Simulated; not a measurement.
The mercury ion Hg+, configuration [Kr] 4d10 4f14 5s2 5p5 5d10 6s1 5f1 (not the ground configuration).

Calculated with a radial shooting solver on a logarithmic mesh with Libxc functionals: scalar-relativistic Kohn-Sham, PW91, spin-polarised, spherical densities, finite nucleus; open shells are filled with parallel spins first (spin-orbit coupling, left out, can overturn this in heavy ions); Fermi nuclear charge, rms radius 5.4648 fm.

Energy parts (eV):
part                       energy
total                  -533792.43
kinetic                 598842.04
electron-nucleus      -1327774.66
Hartree                 205242.54
exchange-correlation    -10102.35

Orbitals (lengths in bohr, moments of r in powers of bohr; <r^-3> diverges for s and p1/2; r(90%) holds 90 % of the orbital's charge):
| orbital | occ. | eigenvalue (eV) | r(90%) | <r^-3> | <r^4> |
|---|---|---|---|---|---|
| 1s up | 1 | -83165.77 | 0.0304 | - | 3.995e-07 |
| 1s down | 1 | -83165.60 | 0.0304 | - | 3.995e-07 |
| 2s up | 1 | -14759.46 | 0.109 | - | 0.00005824 |
| 2s down | 1 | -14759.36 | 0.109 | - | 0.00005824 |
| 2p up | 3 | -12735.75 | 0.103 | 26790 | 0.00004759 |
| 2p down | 3 | -12735.61 | 0.103 | 26790 | 0.00004759 |
| 3s up | 1 | -3519.586 | 0.265 | - | 0.002100 |
| 3s down | 1 | -3519.479 | 0.265 | - | 0.002100 |
| 3p up | 3 | -2934.555 | 0.272 | 6156 | 0.002319 |
| 3p down | 3 | -2934.435 | 0.272 | 6156 | 0.002319 |
| 3d up | 5 | -2317.592 | 0.256 | 759.2 | 0.001781 |
| 3d down | 5 | -2317.474 | 0.256 | 759.2 | 0.001781 |
| 4s up | 1 | -791.2391 | 0.572 | - | 0.04667 |
| 4s down | 1 | -791.0403 | 0.572 | - | 0.04665 |
| 4p up | 3 | -599.3307 | 0.617 | 1493 | 0.06248 |
| 4p down | 3 | -599.1218 | 0.616 | 1493 | 0.06241 |
| 4d up | 5 | -371.2350 | 0.669 | 161.5 | 0.08559 |
| 4d down | 5 | -370.9902 | 0.669 | 161.6 | 0.08540 |
| 5s up | 1 | -139.9014 | 1.28 | - | 1.177 |
| 5s down | 1 | -138.8714 | 1.28 | - | 1.177 |
| 4f up | 7 | -118.3399 | 0.770 | 31.76 | 0.1576 |
| 4f down | 7 | -118.0166 | 0.769 | 31.82 | 0.1564 |
| 5p up | 3 | -87.7901 | 1.49 | 265.6 | 2.141 |
| 5p down | 2 | -86.7525 | 1.49 | 265.5 | 2.142 |
| 5d up | 5 | -29.3849 | 2.12 | 17.51 | 8.759 |
| 5d down | 5 | -28.3722 | 2.11 | 17.49 | 8.782 |
| 6s up | 1 | -21.8587 | 3.33 | - | 53.04 |
| 6s down | 0 | -20.8282 | 3.37 | - | 55.26 |
| 6p up | 0 | -12.7521 | 4.33 | 26.48 | 152.7 |
| 6p down | 0 | -11.9062 | 4.37 | 25.26 | 154.9 |
| 7s up | 0 | -6.3639 | 8.34 | - | 2064 |
| 6d up | 0 | -5.0045 | 8.28 | 0.8391 | 1903 |
| 5f up | 1 | -2.6201 | 11.9 | 0.01068 | 8466 |

The highest occupied level is 5f up at -2.620 eV. The configuration is held as typed, so some empty levels lie below it. The spin density at the nucleus is 230.8 e/bohr^3 (1s -1.7, 2s 0.9, 3s 1.0, 4s 0.7, 5s -2.6, 6s 232.5). Summed over all electrons, <r^2> = 119.9 bohr^2, which gives a Langevin (diamagnetic) susceptibility term of -95 x 10^-6 cm^3/mol. The density falls to 0.001 e/bohr^3 at r = 3.75 bohr. The electron density at the nucleus is 2.501e+06 e/bohr^3 (large components only). Spin moment in Bohr magnetons: 3.

Cost: the run behind this took 0.35 s (wall time) on one thread (processor not recorded).
